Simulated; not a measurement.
Values are calculated unless marked as measured or tabulated.
Trend from Be+ to Ra+: ionisation energy by Delta-SCF between NIST ground configurations, and size. Level of theory: scalar-relativistic Kohn-Sham, r2SCAN, spin-polarised, spherical densities, finite nucleus; open shells are filled with parallel spins first (spin-orbit coupling, left out, can overturn this in heavy ions); meta-GGA in the generalised Kohn-Sham scheme; Fermi nuclear charge, rms radius of each element as measured or else 0.836 A^(1/3) + 0.57 fm (a radial shooting solver on a logarithmic mesh with Libxc functionals).

species  configuration  configuration of the ion  IE (eV)  NIST (eV)  kind  -e(HOMO) (eV)  r at 0.001 e/bohr^3 (bohr)
Be+           [He] 2s1                      [He]   18.194     18.211  exp.    14.621 (2s)                        3.44
Mg+           [Ne] 3s1                      [Ne]   15.047     15.035  exp.    12.072 (3s)                        3.81
Ca+           [Ar] 4s1                      [Ar]   11.720     11.872  exp.     9.435 (4s)                        4.33
Sr+           [Kr] 5s1                      [Kr]   10.870     11.030  exp.     8.762 (5s)                        4.51
Ba+           [Xe] 6s1                      [Xe]    9.813     10.004  exp.     7.929 (6s)                        4.75
Ra+           [Rn] 7s1                      [Rn]    9.974     10.147  exp.     8.061 (7s)                        4.80

Reference values: NIST Atomic Spectra Database (exp. = measured, semi-emp. = semi-empirical, theory = theoretical value adopted there).

Cost: 12 timed runs behind this took 0.05 to 0.31 s of wall time each (median 0.17 s), on one thread (processor not recorded).
